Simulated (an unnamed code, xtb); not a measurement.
One start, two levels: Mo(O)2(OH), ligands placed rigidly round Mo1: trigonal planar.

```xyz
5

Mo    -0.4703     0.2897    -0.0591
O     -0.5567     1.4939    -1.1644
O     -1.7734    -0.0682     0.8650
O      0.9935    -0.6020     0.1320
H      1.8068    -1.1134     0.2264
```
Charge 0, spin multiplicity 2.

With GFN2-xTB in xtb the first stationary point (minimum) lies 1.41 kJ/mol below the start; the intended bonds are there, in a shape that is trigonal planar; point group C2v.

What does PBE0/def2-TZVP with def2 ECPs, unrestricted as run in the unnamed code give from the same start?

The same connectivity: the first stationary point (first-order saddle, 240i cm⁻¹; Cs, pyramidal, angles summing to 346°) lies 60.7 kJ/mol below the start; after following the imaginary mode down by a further 2.54 kJ/mol, the intended bonds are there, in a shape that is pyramidal, angles summing to 348°; point group C1.
Distances (Å): Mo1–O2 1.680, Mo1–O3 1.680, Mo1–O4 1.871, O4–H5 0.959; angles (°): O2–Mo1–O3 112.0, O2–Mo1–O4 116.7, O3–Mo1–O4 119.7, Mo1–O4–H5 131.4. Spin–orbit coupling is left out, which matters for heavy atoms. The multiplicity was held at 2; other spin states were not compared, and one may lie lower.
GFN2-xTB: This xTB method has no spin polarisation; the multiplicity only sets the occupations.
PBE0: <S²> = 0.76. Bonds are judged by distance (1.2 times the sum of covalent radii, 1.32 for bridging hydrogen, 1.5 where pieces are held stiffly; atoms across a flat four-ring of two O, N, S or halogen bridges, and doubly bridged s-block atoms, are not joined).
